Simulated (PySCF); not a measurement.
Input for PySCF:
```python
from pyscf import gto, scf, dft, solvent

mol = gto.M(
    atom='''
C    -0.00321860   -0.72310986    0.74098122
C    -0.14926074    0.65486258    0.76135888
C     0.14871370   -0.77776372   -0.63542029
C     0.00323715    0.72727827   -0.74525266
H    -0.00656200   -1.47425761    1.51069329
H    -0.30703081    1.39951873    1.51456422
H     0.30636277   -1.54960601   -1.36076760
H     0.88393419    1.26012121   -1.10389175
H    -0.87353323    1.07662001   -1.29060109
''',
    basis='6-31g*',
    spin=1,
    verbose=4,
)

mf = dft.UKS(mol)
mf.xc = 'm062x'
mf = mf.PCM()
mf.with_solvent.method = 'IEF-PCM'
mf.with_solvent.eps = 7.4257
mf.with_solvent.vdw_scale = 1.0
mf.kernel()
```

Problem. Predict the number of basis functions from M062X/6-31G*, IEF-PCM(tetrahydrofuran) (PySCF).

Solution. 66

Problem. Predict the total energy from M062X/6-31G*, IEF-PCM(tetrahydrofuran).

Solution. -155.236950 Ha

Problem. What dipole moment does M062X/6-31G*, IEF-PCM(tetrahydrofuran) give?

Solution. 0.16 D

These values belong to the state on which the SCF converged, which isn't shown to be the lowest.
